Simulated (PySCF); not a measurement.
# C₄H₉BSe

Geometry (Å), atoms numbered from 1 in this order:
```xyz
15

B     1.672   -0.993   -0.087
C     1.067    0.203    0.717
C     0.113    1.227    0.139
C    -0.898    0.507   -0.748
C    -1.493   -0.647    0.047
Se   -0.049   -1.396    1.181
H     2.589   -1.556    0.389
H     1.404   -1.181   -1.213
H     1.574    0.557    1.614
H     0.680    1.961   -0.437
H    -0.415    1.758    0.938
H    -0.392    0.124   -1.634
H    -1.689    1.184   -1.074
H    -1.897   -1.436   -0.588
H    -2.272   -0.305    0.732
```

Computed with GIAO B3LYP/pcSseg-1 magnetisability, rotational g tensor and spin-rotation constants, non-relativistic, gas phase in PySCF. Geometry: GFN2-xTB.

The bonding changed while the geometry was optimised; results refer to the coordinates, not to the name. The calculation is non-relativistic, which matters for the atoms heavier than Zn.

**Question.** Give the nuclear spin-rotation constants along the inertial axes (H = +C I·J) beside the isotropic shieldings.

**Answer.** Rotational constants 3.6802, 2.4254, 1.8129 GHz. A star marks the isotopologue with that one atom substituted, in its own axes.
| atom | isotope | Caa (kHz) | Cbb (kHz) | Ccc (kHz) | mean (kHz) | σ (ppm) |
| --- | --- | --- | --- | --- | --- | --- |
| B1 | 11B | 0.607 | 0.378 | 0.409 | 0.464 | 110.9 |
| H7 | 1H | -0.099 | -0.096 | -0.169 | -0.121 | 29.7 |
| H8 | 1H | -0.292 | -0.219 | 0.030 | -0.160 | 29.3 |
| H9 | 1H | -0.338 | -0.148 | 0.009 | -0.159 | 27.6 |
| H10 | 1H | -0.106 | -0.108 | -0.193 | -0.136 | 29.4 |
| H11 | 1H | -0.407 | -0.210 | 0.025 | -0.198 | 29.7 |
| H12 | 1H | -0.401 | -0.209 | 0.020 | -0.197 | 29.8 |
| H13 | 1H | -0.087 | -0.151 | -0.194 | -0.144 | 30.0 |
| H14 | 1H | -0.377 | -0.179 | -0.015 | -0.190 | 29.3 |
| H15 | 1H | -0.403 | -0.138 | -0.034 | -0.192 | 29.4 |
| C2 | 13C* | 0.668 | 0.428 | 0.563 | 0.553 | 115.2 |
| C3 | 13C* | 0.611 | 0.434 | 0.358 | 0.468 | 142.3 |
| C4 | 13C* | 0.559 | 0.384 | 0.334 | 0.425 | 152.9 |
| C5 | 13C* | 0.542 | 0.393 | 0.408 | 0.448 | 144.0 |
| Se6 | 77Se* | 3.562 | 2.118 | 3.444 | 3.041 | 1936.3 |

For the geometry as given, no vibrational averaging.

**Question.** How do the rotational constants and the g tensor change when H7, H8, H9, H10, H11, H12, H13, H14, H15 are replaced by deuterium?

**Answer.** Constants 2.9295, 2.0576, 1.5551 GHz; g -0.0008, -0.0016, -0.0046, against -0.0020, -0.0010, -0.0053 before.

Timing: the PySCF run behind this (15 atoms in its input) took 18 s on one thread of AMD EPYC 9R45, with a peak memory of 0.84 GiB. The host was shared, so the time is rough.
